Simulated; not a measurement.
Consider the ligand exchange at the Si–C bond: `C#C[SiH2]S[SiH3]` + NH₃ → `N[SiH2]S[SiH3]` + `C#C`.

Computed with an electronic-structure code on PBE0-D4/def2-TZVP structures; ΔE is electronic, products minus reactants. CBS: MP2 limit from def2 TZ/QZ plus the TZ coupled-cluster correction, frozen cores. This one scheme is used for every species. Functionals use def2-TZVPP. B3LYP here is the variant with VWN-RPA as its local correlation; programs differ in this. Each species was taken in one conformer, which may not be the lowest.

```tsv
level	ΔE (kJ/mol)	difference from CCSD(T)/CBS
B3LYP-D4	-14.1	0.4
ωB97X-V	-17.3	-2.8
ωB97M-V	-17.8	-3.3
B2PLYP	-16.4	-1.9
PBE	-12.3	2.2
r2SCAN	-14.2	0.3
PBE0	-14.9	-0.4
B3LYP	-18.5	-4.0
HF/def2-TZVPP	-24.2	-9.7
MP2/def2-TZVPP	-11.2	3.3
SCS-MP2/def2-TZVPP	-12.8	1.7
CCSD/def2-TZVPP	-16.2	-1.7
HF/def2-QZVPP	-24.8	-10.3
SCS-MP2/def2-QZVPP	-13.6	0.9
HF/CBS(def2)	-24.8	-10.3
CCSD/CBS(def2)	-17.1	-2.6
CCSD(T)/CBS	-14.5	0
```

Largest T1 diagnostic among the species: 0.013.

The D4 term adds +4.3 kJ/mol with B3LYP and +2.6 kJ/mol with PBE0; it sums over pairs of atoms, weighted by their polarisabilities, and B3LYP, whose exchange is more repulsive, gets the larger term. In def2-TZVPP, CCSD(T) changes the Hartree–Fock value by +10.6 kJ/mol (the triples alone add +2.5 kJ/mol) and MP2 changes it by +13.0 kJ/mol.

CCSD(T)/CBS has its own doubt, a few kJ/mol and more with outer-core shells, so smaller differences from it don't rank the levels.

Wall-clock times of runs on species here (4 to 11 atoms): B97M-V/def2-TZVPP single point (2 runs), 0.85 to 1.2 s each on 2 threads; CCSD(T)/def2-TZVPP single point (4 runs), 1.1 s to 1.9 min each on 2 to 4 threads. They ran on various AMD EPYC and Arm Neoverse processors (where recorded). Some hosts were shared, so the times are rough. The program was a development build.
